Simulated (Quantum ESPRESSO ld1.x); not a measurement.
Input file for ld1.x (Quantum ESPRESSO 7.5):

```
 &input
    atom='Np',
    iswitch=1,
    rel=1,
    dft='PBE',
    config='[Rn] 5f3 7p1',
    prefix='ld1',
    max_out_wfc=37,
    file_charge='ld1.rho',
 /
```

Command: `OMP_NUM_THREADS=1 ld1.x < ld1.in > ld1.out`

Standard output:

```
     Program LD1 v.7.5 starts

     --------------------------- All-electron run ----------------------------

     scalar relativistic calculation

     atomic number is 93.00
     dft =PBE   lsd =0 sic =0 latt =0  beta=0.20 tr2=1.0E-14
     Exchange-correlation= PBE
                           (   1   4   3   4   0   0   0)
     mesh =2143 r(mesh) =  99.82319 a.u. xmin = -8.00 dx = 0.00800
     1 Ry =  13.60569312 eV, c = 137.03599908

     n l     nl                  e(Ry)          e(Ha)          e(eV)
     1 0     1S 1( 2.00)     -8765.5701     -4382.7850   -119261.6564
     2 0     2S 1( 2.00)     -1647.6733      -823.8367    -22417.7375
     2 1     2P 1( 6.00)     -1362.9192      -681.4596    -18543.4600
     3 0     3S 1( 2.00)      -419.3174      -209.6587     -5705.1034
     3 1     3P 1( 6.00)      -340.5349      -170.2675     -4633.2138
     4 0     4S 1( 2.00)      -109.3650       -54.6825     -1487.9870
     4 1     4P 1( 6.00)       -83.6576       -41.8288     -1138.2193
     3 2     3D 1(10.00)      -273.6182      -136.8091     -3722.7656
     5 0     5S 1( 2.00)       -26.2856       -13.1428      -357.6341
     5 1     5P 1( 6.00)       -18.2908        -9.1454      -248.8596
     4 2     4D 1(10.00)       -58.2696       -29.1348      -792.7985
     6 0     6S 1( 2.00)        -5.8364        -2.9182       -79.4085
     5 2     5D 1(10.00)        -9.9866        -4.9933      -135.8745
     4 3     4F 1(14.00)       -31.5056       -15.7528      -428.6556
     6 1     6P 1( 6.00)        -3.8285        -1.9143       -52.0898
     5 3     5F 1( 3.00)        -2.4924        -1.2462       -33.9113
     7 1     7P 1( 1.00)        -1.3513        -0.6757       -18.3855

     final scf error:  9.8E-15 reached in  28 iterations

     Etot =  -57530.941837 Ry,  -28765.470919 Ha, -782748.339713 eV

     Ekin =   68079.504827 Ry,   34039.752413 Ha,  926268.850640 eV
     Encl = -145806.011619 Ry,  -72903.005809 Ha,-1983791.849574 eV
     Eh   =   21155.746587 Ry,   10577.873293 Ha,  287838.595850 eV
     Exc  =    -960.181632 Ry,    -480.090816 Ha,  -13063.936628 eV

     normalization and overlap integrals

     s(1S/1S) =  1.000000  <r> =   0.0134  <r2> =    0.0003  r(max) =   0.0079
     s(1S/2S) = -0.055755
     s(1S/3S) = -0.024349
     s(1S/4S) = -0.012382
     s(1S/5S) = -0.006245
     s(1S/6S) = -0.002862
     s(2S/2S) =  1.000000  <r> =   0.0563  <r2> =    0.0038  r(max) =   0.0476
     s(2S/3S) = -0.016076
     s(2S/4S) = -0.007770
     s(2S/5S) = -0.003872
     s(2S/6S) = -0.001769
     s(2P/2P) =  1.000000  <r> =   0.0527  <r2> =    0.0034  r(max) =   0.0406
     s(2P/3P) = -0.012056
     s(2P/4P) = -0.005561
     s(2P/5P) = -0.002655
     s(2P/6P) = -0.001112
     s(2P/7P) = -0.000487
     s(3S/3S) =  1.000000  <r> =   0.1454  <r2> =    0.0242  r(max) =   0.1347
     s(3S/4S) = -0.005782
     s(3S/5S) = -0.002766
     s(3S/6S) = -0.001253
     s(3P/3P) =  1.000000  <r> =   0.1500  <r2> =    0.0261  r(max) =   0.1380
     s(3P/4P) = -0.004732
     s(3P/5P) = -0.002169
     s(3P/6P) = -0.000901
     s(3P/7P) = -0.000394
     s(4S/4S) =  1.000000  <r> =   0.3145  <r2> =    0.1116  r(max) =   0.2998
     s(4S/5S) = -0.002029
     s(4S/6S) = -0.000894
     s(4P/4P) =  1.000000  <r> =   0.3394  <r2> =    0.1307  r(max) =   0.3196
     s(4P/5P) = -0.001629
     s(4P/6P) = -0.000660
     s(4P/7P) = -0.000288
     s(3D/3D) =  1.000000  <r> =   0.1365  <r2> =    0.0218  r(max) =   0.1121
     s(3D/4D) = -0.003479
     s(3D/5D) = -0.001417
     s(5S/5S) =  1.000000  <r> =   0.6522  <r2> =    0.4752  r(max) =   0.6209
     s(5S/6S) = -0.000595
     s(5P/5P) =  1.000000  <r> =   0.7346  <r2> =    0.6052  r(max) =   0.6889
     s(5P/6P) = -0.000431
     s(5P/7P) = -0.000185
     s(4D/4D) =  1.000000  <r> =   0.3520  <r2> =    0.1425  r(max) =   0.3222
     s(4D/5D) = -0.001189
     s(6S/6S) =  1.000000  <r> =   1.4108  <r2> =    2.2166  r(max) =   1.3066
     s(5D/5D) =  1.000000  <r> =   0.8584  <r2> =    0.8359  r(max) =   0.7768
     s(4F/4F) =  1.000000  <r> =   0.3473  <r2> =    0.1410  r(max) =   0.2812
     s(4F/5F) = -0.000608
     s(6P/6P) =  1.000000  <r> =   1.7012  <r2> =    3.2340  r(max) =   1.5456
     s(6P/7P) = -0.000098
     s(5F/5F) =  1.000000  <r> =   1.2809  <r2> =    1.9578  r(max) =   1.0034
     s(7P/7P) =  1.000000  <r> =   3.8339  <r2> =   16.2673  r(max) =   3.6089

     ------------------------ End of All-electron run ------------------------
```

Run on one thread of a shared host, so times are rough (Intel(R) Xeon(R) Processor @ 2.60GHz): 0.68 s of CPU time, 1.2 s wall, 28 iterations on 2143 mesh points.
